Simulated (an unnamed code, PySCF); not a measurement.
H4OSiZn (SMILES [OH][Zn][SiH3]), singlet, geometry from GFN2-xTB (such geometries of metal compounds can be far from the true shape). Base run: CASSCF(4,5)/6-31G (PySCF).

Here is a job for PySCF.
```python
from pyscf import gto, scf, mcscf
import numpy

mol = gto.M(
    atom='''
Zn   -0.09282826    0.20255264   -0.51099470
O    -0.28495655    1.91948133   -0.60871861
H    -0.44016008    2.67357003   -1.16774483
Si    0.30620132   -1.35181204    1.18076914
H     0.36332917   -2.74929246    0.74120542
H    -0.72603980   -1.31820410    2.22485202
H     1.58055257   -1.11313448    1.87050909
''',
    basis='6-31g',
    verbose=3,
)

mf = scf.RHF(mol)
mf.kernel()
mc = mcscf.CASSCF(mf, 5, 4)
mc.fix_spin_(ss=0.0)
mc.kernel()
occ = numpy.linalg.eigvalsh(mc.fcisolver.make_rdm1(mc.ci, mc.ncas, mc.nelecas))[::-1]
ss = mc.fcisolver.spin_square(mc.ci, mc.ncas, mc.nelecas)[0]
print('natural occupations', occ.round(4), ' <S^2>', round(ss, 4))
```

Programs used: unnamed code, PySCF; a row that names a program was run with it.

Variants of this job, named by their change:

```json
[
 {"change": "base", "ΔE vs base (kcal/mol)": "0.000", "natural occupations": "1.98 1.97 0.02 0.02 0.00", "<S^2> of the state": "0.00", "outcome": "converged"},
 {"change": "orbitals = fixed (CASCI); correction = SC-NEVPT2", "ΔE vs base (kcal/mol)": "-246.7", "natural occupations": "2.00 1.99 0.00 0.00 0.00", "<S^2> of the state": "0.00", "outcome": "converged"},
 {"change": "code = unnamed", "ΔE vs base (kcal/mol)": "9.38", "natural occupations": "-", "<S^2> of the state": "-", "outcome": "converged"},
 {"change": "active space = 8 electrons, 6 orbitals", "ΔE vs base (kcal/mol)": "0.198", "natural occupations": "2.00 2.00 1.98 1.98 0.02 0.02", "<S^2> of the state": "0.00", "outcome": "converged"},
 {"change": "conv_tol = 1e-5", "ΔE vs base (kcal/mol)": "0.003", "natural occupations": "1.98 1.97 0.02 0.02 0.00", "<S^2> of the state": "0.00", "outcome": "converged"},
 {"change": "start = MP2 natural orbitals", "ΔE vs base (kcal/mol)": "___", "natural occupations": "1.98 1.97 0.02 0.02 0.00", "<S^2> of the state": "0.00", "outcome": "converged"},
 {"change": "fix_spin_ = off", "ΔE vs base (kcal/mol)": "0.000", "natural occupations": "1.98 1.97 0.02 0.02 0.00", "<S^2> of the state": "0.00", "outcome": "converged"},
 {"change": "orbitals = fixed (CASCI)", "ΔE vs base (kcal/mol)": "___", "natural occupations": "2.00 1.99 0.00 0.00 0.00", "<S^2> of the state": "0.00", "outcome": "converged"},
 {"change": "code = unnamed; correction = SC-NEVPT2, all electrons", "ΔE vs base (kcal/mol)": "-264.3", "natural occupations": "-", "<S^2> of the state": "-", "outcome": "converged"},
 {"change": "active space = 6 electrons, 4 orbitals", "ΔE vs base (kcal/mol)": "___", "natural occupations": "___", "<S^2> of the state": "0.00", "outcome": "converged"},
 {"change": "active space = 4 electrons, 4 orbitals", "ΔE vs base (kcal/mol)": "-", "natural occupations": "-", "<S^2> of the state": "-", "outcome": "not converged"}
]
```

Question: Some entries are withheld; supply them.

Answer: 
- start = MP2 natural orbitals, ΔE vs base (kcal/mol): -2.93
- orbitals = fixed (CASCI), ΔE vs base (kcal/mol): 29.81
- active space = 6 electrons, 4 orbitals, ΔE vs base (kcal/mol): 26.03
- active space = 6 electrons, 4 orbitals, natural occupations: 2.00 2.00 1.98 0.02

Active orbitals are taken around the Fermi level unless the row says otherwise; CASSCF can end in different local minima, and two programs can end on different orbitals. State-averaged rows give the lowest state.
